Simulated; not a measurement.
The thorium ion Th36+, configuration [Kr] 4d9 4f8 5f1 (not the ground configuration).

Method: scalar-relativistic Kohn-Sham, SOGGA, spin-polarised, spherical densities, point nucleus; open shells are filled with parallel spins first (spin-orbit coupling, left out, can overturn this in heavy ions); computed with a radial shooting solver on a logarithmic mesh with Libxc functionals.

Energy parts (hartree):
| part | energy |
|---|---|
| total | -25708.0808 |
| kinetic | 30110.6240 |
| electron-nucleus | -62263.5630 |
| Hartree | 6838.1236 |
| exchange-correlation | -393.2654 |

Orbitals (lengths in bohr, moments of r in powers of bohr; <r^-3> diverges for s and p1/2; r(max) is where P^2 peaks; r(90%) holds 90 % of the orbital's charge):
| orbital | occ. | eigenvalue (hartree) | <r^-3> | r(90%) | <r^2> | r(max) |
|---|---|---|---|---|---|---|
| 1s up | 1 | -4092.804 | - | 0.0260 | 0.0002780 | 0.008439 |
| 1s down | 1 | -4092.804 | - | 0.0260 | 0.0002780 | 0.008439 |
| 2s up | 1 | -798.7803 | - | 0.0924 | 0.004166 | 0.04991 |
| 2s down | 1 | -798.7211 | - | 0.0923 | 0.004165 | 0.04991 |
| 2p up | 3 | -676.2292 | 43330 | 0.0897 | 0.003687 | 0.04243 |
| 2p down | 3 | -676.1781 | 43340 | 0.0897 | 0.003687 | 0.04242 |
| 3s up | 1 | -236.0122 | - | 0.224 | 0.02655 | 0.1410 |
| 3s down | 1 | -235.6558 | - | 0.223 | 0.02650 | 0.1409 |
| 3p up | 3 | -201.7492 | 10500 | 0.233 | 0.02820 | 0.1432 |
| 3p down | 3 | -201.3752 | 10520 | 0.233 | 0.02814 | 0.1431 |
| 3d up | 5 | -171.2932 | 1190 | 0.219 | 0.02338 | 0.1168 |
| 3d down | 5 | -170.9846 | 1193 | 0.218 | 0.02331 | 0.1167 |
| 4s up | 1 | -92.04262 | - | 0.457 | 0.1161 | 0.3094 |
| 4s down | 1 | -91.48906 | - | 0.457 | 0.1163 | 0.3095 |
| 4p up | 3 | -80.30792 | 3021 | 0.489 | 0.1313 | 0.3274 |
| 4p down | 3 | -79.78331 | 3004 | 0.489 | 0.1317 | 0.3276 |
| 4d up | 5 | -68.49815 | 324.1 | 0.506 | 0.1369 | 0.3265 |
| 4d down | 4 | -67.97330 | 321.9 | 0.507 | 0.1374 | 0.3268 |
| 4f up | 7 | -56.45985 | 76.76 | 0.494 | 0.1228 | 0.2764 |
| 4f down | 1 | -55.87775 | 76.53 | 0.496 | 0.1235 | 0.2769 |
| 5s up | 0 | -47.39296 | - | 0.820 | 0.3880 | 0.5917 |
| 5s down | 0 | -47.03156 | - | 0.821 | 0.3895 | 0.5929 |
| 5p up | 0 | -42.67815 | 1107 | 0.877 | 0.4423 | 0.6332 |
| 5p down | 0 | -42.33527 | 1099 | 0.879 | 0.4440 | 0.6348 |
| 5d up | 0 | -37.64070 | 119.4 | 0.931 | 0.4913 | 0.6655 |
| 5d down | 0 | -37.30564 | 118.6 | 0.932 | 0.4933 | 0.6675 |
| 5f up | 1 | -32.60056 | 28.02 | 0.974 | 0.5228 | 0.6783 |
| 5f down | 0 | -32.26332 | 28.00 | 0.976 | 0.5253 | 0.6810 |
| 6f up | 0 | -21.63706 | 14.78 | 1.54 | 1.358 | 1.171 |

The highest occupied level is 5f up at -887.11 eV. The configuration is held as typed, so some empty levels lie below it. The density falls to 0.001 e/bohr^3 at r = 1.40 bohr. Summed over all electrons, <r^2> = 4.248 bohr^2, which gives a Langevin (diamagnetic) susceptibility term of -3.36 x 10^-6 cm^3/mol.

Run time: the run behind this took 0.3 s of wall time on one thread (processor not recorded).
